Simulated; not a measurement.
Reactions of CH9BGeSi, SMILES `B[SiH2][CH2][GeH3]`.

Isolated molecules relaxed with PBE0-D4/def2-TZVP; ΔE leaves out vibrations. CCSD(T)/CBS adds triple-zeta CCSD(T) − MP2 to the extrapolated MP2 energy (def2 sets, frozen cores). This one scheme is used for every species, atoms too. Functionals use def2-TZVPP. B3LYP here is the variant with VWN-RPA as its local correlation; programs differ in this. Open shells (•) are unrestricted, without spin–orbit coupling. Spin–orbit coupling would lower the free atoms: a little for B, C, Si; clearly for Ge. Bonds to Br, Ge are less sure, by a few kJ/mol each and by 10 to 20 or more in all where they break to atoms, as the def2 sets lack core-valence functions. Scalar relativity is left out up to krypton. One conformer a species, not always the lowest. Close contacts that the SMILES don't draw, and that count in the energies: Br···B 2.28 Å in `BC(F)Br`.

```json
{"reaction": "`B[SiH2][CH2][GeH3]` + HCl → `B[SiH2]Cl` + `[CH3][GeH3]`", "ωB97X-V (kJ/mol)": "-97", "HF/CBS(def2) (kJ/mol)": "-113", "B3LYP-D4 (kJ/mol)": "-98", "ωB97M-V (kJ/mol)": "-96"}
{"reaction": "`B[SiH2][CH2][GeH3]` + `C[S][AlH2]` → `B[S][AlH2]` + `C[SiH2][CH2][GeH3]`", "ωB97X-V (kJ/mol)": "-166", "HF/CBS(def2) (kJ/mol)": "-162", "B3LYP-D4 (kJ/mol)": "-167", "ωB97M-V (kJ/mol)": "-173"}
{"reaction": "`B[SiH2][CH2][GeH3]` + H–F → `B[SiH2]F` + `[CH3][GeH3]`", "ωB97X-V (kJ/mol)": "-131", "HF/CBS(def2) (kJ/mol)": "-159", "B3LYP-D4 (kJ/mol)": "-133", "ωB97M-V (kJ/mol)": "-129"}
{"reaction": "`B[SiH2][CH2][GeH3]` + `CC(F)Br` → `BC(F)Br` + `C[SiH2][CH2][GeH3]`", "ωB97X-V (kJ/mol)": "-63", "HF/CBS(def2) (kJ/mol)": "-42", "B3LYP-D4 (kJ/mol)": "-72", "ωB97M-V (kJ/mol)": "-75"}
{"reaction": "`B[SiH2][CH2][GeH3]` + `BSC=O` → `B[SiH2]C=O` + `BS[CH2][GeH3]`", "ωB97X-V (kJ/mol)": "67", "HF/CBS(def2) (kJ/mol)": "65", "B3LYP-D4 (kJ/mol)": "65", "ωB97M-V (kJ/mol)": "68"}
{"reaction": "`B[SiH2][CH2][GeH3]` → B• + C• + Ge• + 9 H• + Si•", "ωB97X-V (kJ/mol)": "4099", "HF/CBS(def2) (kJ/mol)": "3135", "B3LYP-D4 (kJ/mol)": "4069", "ωB97M-V (kJ/mol)": "4068"}
{"reaction": "`B[SiH2][CH2][GeH3]` + H₂O → `O[SiH2][CH2][GeH3]` + BH₃", "ωB97X-V (kJ/mol)": "-111", "HF/CBS(def2) (kJ/mol)": "-134", "B3LYP-D4 (kJ/mol)": "-113", "ωB97M-V (kJ/mol)": "-115"}
{"reaction": "`B[SiH2][CH2][GeH3]` + `CCO` → `B[SiH2]OCC` + `[CH3][GeH3]`", "ωB97X-V (kJ/mol)": "-87", "HF/CBS(def2) (kJ/mol)": "-104", "B3LYP-D4 (kJ/mol)": "-91", "ωB97M-V (kJ/mol)": "-86"}
{"reaction": "`B[SiH2][CH2][GeH3]` + `N=C=S` → `S=C=[N][GeH3]` + `B[SiH2]C`", "ωB97X-V (kJ/mol)": "-62", "HF/CBS(def2) (kJ/mol)": "-90", "B3LYP-D4 (kJ/mol)": "-61", "ωB97M-V (kJ/mol)": "-59"}
{"reaction": "`B[SiH2][CH2][GeH3]` + NH₃ → `N[SiH2][CH2][GeH3]` + BH₃", "ωB97X-V (kJ/mol)": "-67", "HF/CBS(def2) (kJ/mol)": "-83", "B3LYP-D4 (kJ/mol)": "-68", "ωB97M-V (kJ/mol)": "-71"}
```

Task: Give the CCSD(T)/CBS values in the same order. (Estimate.)

Result: The calculation gave: -93, -171, -123, -69, 67, 4074, -109, -84, -57, -66 kJ/mol.

Largest T1 diagnostic: 0.019, for `N=C=S`.

Wall times of runs on species here (2 to 14 atoms): PBE0-D4/def2-TZVPP single point (24 runs), 0.15 to 6.5 s each on 2 to 4 threads, plus one NVIDIA H100 GPU for one of the runs; B3LYP-D4/def2-TZVPP single point (24 runs), 0.25 to 10 s each on 2 to 4 threads, plus one NVIDIA H100 GPU for one of the runs; B97M-V/def2-TZVPP single point (20 runs), 0.45 to 17 s each on 2 to 4 threads; wB97M-V/def2-TZVPP single point (24 runs), 0.55 to 25 s each on 2 to 4 threads, plus one NVIDIA H100 GPU for one of the runs; CCSD(T)/def2-TZVPP single point (24 runs), 0.25 s to 6.7 min each on 2 to 4 threads, plus one NVIDIA H100 GPU for 3 of the runs; PBE0-D4/def2-TZVP vibrational analysis (20 runs), 0.8 s to 4.9 min each on 2 to 4 threads. They ran on various AMD EPYC, Arm Neoverse and Intel Xeon processors (where recorded). Some hosts and some GPUs were shared, so the times are rough. The program was a development build.
